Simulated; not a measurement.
Reactions of C₄H₄O₂Zr, SMILES `C#[C][Zr]([OH])([OH])[C]#C`.

Program: an electronic-structure code. Geometries: PBE0-D4/def2-TZVP. ΔE: electronic, gas phase. CCSD(T)/CBS adds triple-zeta CCSD(T) − MP2 to the extrapolated MP2 energy (def2 sets, frozen cores). This one scheme is used for every species. DFT in def2-TZVPP. Elements past krypton have def2 core potentials. For Zr outer-core shells are correlated without core-valence functions, which leaves a few kJ/mol of doubt a bond. Each species was taken in one conformer, which may not be the lowest.

```
                                                                  reaction  CCSD/CBS(def2) (eV)  LDA (SPW92) (eV)  CCSD(T)/CBS(def2) (eV)
   `C#[C][Zr]([OH])([OH])[C]#C` + H–F → `C#[C][Zr]([OH])([OH])[F]` + `C#C`                -1.55             -1.62                   -1.51
`C#[C][Zr]([OH])([OH])[C]#C` + `C#C` → `C#[C][Zr]([OH])([C]#C)[C]#C` + H₂O                 1.17              1.23                    1.13
  `C#[C][Zr]([OH])([OH])[C]#C` + H₂O → `C#[C][Zr]([OH])([OH])[OH]` + `C#C`                -1.05             -1.11                   -1.01
  `C#[C][Zr]([OH])([OH])[C]#C` + HCl → `C#[C][Zr]([OH])([OH])[Cl]` + `C#C`                -1.44             -1.45                   -1.43
```

Largest T1 diagnostic: 0.017, for `C#[C][Zr]([OH])([OH])[F]`.

Wall times of runs on species here: PBE0-D4/def2-TZVP vibrational analysis (8 runs), 0.8 s to 3.8 min each. They ran on 2 to 4 threads of various AMD EPYC and Arm Neoverse processors (where recorded), plus one NVIDIA H100 GPU for one of the runs. Some shared hosts and GPUs; development build.
